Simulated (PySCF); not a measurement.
An unknown gives this computed stick spectrum. Computed with PySCF, TDDFT CAM-B3LYP/def2-SVPD, vertical, gas phase, core orbitals frozen in the response. Geometries: PBE0-D3(BJ)/def2-SVP, one conformer each.

```json
{"state": "S1", "E (eV)": "6.00", "λ (nm)": "206.7", "f": "0.201"}
{"state": "S2", "E (eV)": "6.36", "λ (nm)": "195.0", "f": "0.026"}
{"state": "S3", "E (eV)": "6.40", "λ (nm)": "193.6", "f": "0.011"}
{"state": "S4", "E (eV)": "6.62", "λ (nm)": "187.2", "f": "0.0024"}
{"state": "S5", "E (eV)": "6.64", "λ (nm)": "186.8", "f": "0.012"}
{"state": "S6", "E (eV)": "6.97", "λ (nm)": "177.8", "f": "0.018"}
{"state": "S7", "E (eV)": "7.17", "λ (nm)": "172.9", "f": "0.023"}
{"state": "S8", "E (eV)": "7.35", "λ (nm)": "168.8", "f": "0.012"}
{"state": "S9", "E (eV)": "7.40", "λ (nm)": "167.6", "f": "0.0051"}
{"state": "S10", "E (eV)": "7.56", "λ (nm)": "163.9", "f": "0.092"}
```

Triplets computed (Tamm–Dancoff): 3.99, 5.28, 5.77, 5.78 eV.

Orbital energies (eV): HOMO-3 -10.64, HOMO-2 -9.35, HOMO-1 -9.27, HOMO -8.01, LUMO 0.85, LUMO+1 1.13, LUMO+2 1.71.

Task: Which candidate is it? All have the formula C8H9FO.
A. `C#C[C@@H]1C[C@H](/C1=C/OC)F`
B. `C=C1C(=C)C(OCC)=C1F`
C. `C#C/C(=C/CF)OC(=C)C`
D. `CCOC1=CC=CC=C1F`

Result: A. Its S1, at 6.00 eV, is the highest among the candidates; the nearest of the others has S1 at 5.34 eV. S1 is HOMO→LUMO (94%). Löwdin shares by element: HOMO carbon 56% or more, oxygen 23% (atoms not listed hold the other 21%); LUMO carbon 28% or more, hydrogen 10% or more, oxygen 8% (atoms not listed hold the other 53%). At the same level the other candidates give, for their lowest levels:
- `CCOc1ccccc1F`: 5.17 eV (f 0.031); 5.90 eV (f 0.079); 6.49 eV (f 0.009); 6.63 eV (f 0.007); 6.84 eV (f 0.549); T1 3.98 eV; HOMO -7.71, LUMO 0.74 eV
- `C#C/C(=C/CF)OC(=C)C`: 5.34 eV (f 0.049); 5.55 eV (f 0.306); 5.72 eV (f 0.034); 5.96 eV (f 0.002); 6.61 eV (f 0.015); T1 3.39 eV; HOMO -8.28, LUMO -0.09 eV
- `C=C1C(=C)C(OCC)=C1F`: 5.10 eV (f 0.130); 5.30 eV (f 0.175); 5.48 eV (f 0.000); 6.39 eV (f 0.527); 6.53 eV (f 0.505); T1 3.15 eV; HOMO -7.34, LUMO 0.64 eV

Shape of the structure used: `[CH:1]#[C:2][C@@H:3]1[CH2:4][C@@H:5]([F:6])/[C:7]1=[CH:8]/[O:9][CH3:10]`: C7–C8–O9–C10 1°.

Cost: 4 timed runs behind this (TDDFT CAM-B3LYP/def2-SVPD; inputs of 19 atoms) took 5.3 to 13 min of wall time each, on one thread of various Arm Neoverse and Intel Xeon processors. The hosts were shared, so the times are rough.
